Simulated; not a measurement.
Cartesian coordinates in Å:
```
C -2.3889 0.2309 -0.8906
C -1.2626 0.0432 -0.5015
Si 0.4536 -0.2578 0.0463
N 0.6197 0.4356 1.5788
O 0.7590 -1.8679 0.0385
S 1.8619 0.6017 -1.3006
H -3.3841 0.3999 -1.2336
H 1.5286 0.5723 1.9886
H -0.1095 0.3559 2.2684
H 0.5929 -2.3464 -0.7759
H 1.3295 1.8326 -1.2186
```

Charge 0, multiplicity 1.

**Question.** List the ωB97M-V/def2-TZVPP orbital energies in eV. (Best estimate.)

**Answer.** The calculation gave: Occupied: -2426.50, -1808.17, -526.16, -394.21, -281.77, -281.20, -220.52, -163.63, -163.54, -163.45, -149.04, -103.18, -103.17, -103.14, -30.99, -26.70, -23.83, -23.00, -18.81, -17.75, -16.62, -16.18, -14.70, -14.29, -12.80, -12.50, -11.35, -10.89, -10.68, -10.28, -9.62. Lowest empty: 1.82, 2.00, 2.30, 2.85, 3.40, 3.50, 3.86, 4.45.

Wall times of runs on this molecule (11 atoms): B97M-V/def2-TZVPP single point, 13 s; wB97M-V/def2-TZVPP single point, 16 s. They ran on 4 threads of Arm Neoverse V1. The hosts were shared with other jobs. The program was a development build.
